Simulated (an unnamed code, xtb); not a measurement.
One start relaxed at several levels (xtb for GFN2-xTB, else the unnamed code in def2-TZVP; correlated levels with the program's default frozen cores; the unnamed code runs restricted): SiH2(Me)2 (intended: SMILES C[SiH2]C), every atom displaced at random, sigma 0.10 A.

```xyz
11

Si     0.3574    -0.4206    -0.7385
C     -0.7857     1.0880    -0.8046
C      0.2158    -0.7105     1.4417
H      1.7069    -0.1182    -0.9834
H     -0.1449    -1.4375    -1.3178
H     -1.8074     0.8714    -0.7087
H     -0.4796     1.4588    -1.9558
H     -0.2781     1.9358    -0.4117
H      0.9703    -1.6213     1.8287
H     -0.6519    -0.9412     1.6989
H      0.8972    -0.1048     1.9513
```
Charge 0, spin multiplicity 1.

MP2 started from a stationary point reached with PBE0/def2-TZVP. Bonds are judged by distance (1.2 times the sum of covalent radii, 1.32 for bridging hydrogen, 1.5 where pieces are held stiffly; atoms across a flat four-ring of two O, N, S or halogen bridges, and doubly bridged s-block atoms, are not joined).

```tsv
level	first stationary point	lowering from it (kcal/mol)	final structure	point group	C–Si bonds (Å)	C–H bonds (Å)	Si–H bonds (Å)	lowest mode (cm⁻¹)	rough cost (core-s, shared machine)
GFN2-xTB	minimum	0.0	same bonds	C2v	1.899	1.086 to 1.087	1.470	117	-
PBE-D3(BJ)	minimum	0.0	same bonds	C2v	1.883	1.099 to 1.100	1.500	152	100
PBE0-D3(BJ)	minimum	0.0	same bonds	C2v	1.872	1.092 to 1.093	1.491	155	200
MP2	minimum	0.0	same bonds	C2v	1.874	1.092	1.483	159	500 (from a pre-relaxed start)
```

GFN2-xTB: Another start of this set ends 3.34 kcal/mol lower at this level (CC[SiH3]; Cs).
